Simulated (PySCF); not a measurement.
H4O3STi, SMILES [OH][Ti]([OH])([OH])[SH], multiplicity 1. Atoms are numbered in the order given.

```xyz
9

Ti     0.3425     0.1432     0.0478
O      1.2734    -0.2103    -1.4334
H      0.9788    -0.3569    -2.3407
O      1.1509    -0.6631     1.4252
H      1.1415    -0.4086     2.3570
O      0.1178     1.8861     0.3104
H      0.3136     2.6921    -0.1818
S     -1.8086    -0.7005    -0.2048
H     -1.3681    -1.9713    -0.0288
```
Charge 0, spin multiplicity 1.

Geometry: B3LYP-D3(BJ)/def2-SVP. The spin state was assumed, not searched. The structure was generated by enumeration; whether it is a known compound was not checked. The values are those of a single conformer.

Computed with ωB97X/def2-TZVP (PySCF).

ESP charges are fitted to the potential on shells at 1.4 to 2.0 van der Waals radii. Atomic charges (e):

```csv
atom,IAO,meta-Löwdin,ESP fit,Löwdin
Ti1,1.50,1.45,0.95,0.12
O2,-0.74,-0.72,-0.62,-0.25
H3,0.38,0.36,0.38,0.18
O4,-0.74,-0.71,-0.66,-0.25
H5,0.37,0.36,0.42,0.18
O6,-0.74,-0.71,-0.64,-0.24
H7,0.38,0.36,0.43,0.18
S8,-0.51,-0.50,-0.44,0.03
H9,0.10,0.10,0.18,0.06
```
